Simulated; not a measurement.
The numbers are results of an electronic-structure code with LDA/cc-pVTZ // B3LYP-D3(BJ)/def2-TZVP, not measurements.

Input:
```yaml
crystal:
  periodic: [false, false, false]
  atoms:
    - { symbol: B, position_ang: [-0.06647, 0.004286, 0.247189] }
    - { symbol: N, position_ang: [1.359507, -0.087626, 0.016434] }
    - { symbol: H, position_ang: [-0.723342, -0.994659, 0.279128] }
    - { symbol: H, position_ang: [-0.569691, 1.078, 0.403069] }
basis:
  gaussian: { orbitals: cc-pVTZ }
hamiltonian:
  xc: lda
magnetization:
  spin_polarized: true
  initial_magnetization: 2
```

Output:

```
WARN dft: RAYON_NUM_THREADS=2 ignored (pool sized by the plan → 2); use --threads N
Functional definition: SPW92
507 factors; their error is unknown
mean field evaluation 1: about -2172.9098 eV, gradient 1.9e1 eV
mean field evaluation 2: about -2172.8015 eV, gradient 2.0e1 eV
mean field evaluation 4: about -2174.7712 eV, gradient 1.5e0 eV
mean field evaluation 8: about -2174.7697 eV, gradient 3.0e-2 eV
mean field evaluation 16: about -2173.5331 eV, gradient 9.2e0 eV
mean field evaluation 32: about -2174.1042 eV, gradient 2.1e0 eV
mean field -2174.76970494 eV, -79.9213125448 hartree, gradient 2.0e-5 eV, S^2 2.003242; 3 other end points of the search recorded, 0 dependent functions left out
reference -2174.76973280 eV, -79.9213135685 hartree; 8, 6 occupied and 80, 82 virtual orbitals, 507 factors
Total energy: -2174.76973280 eV, -79.9213135685 hartree
```
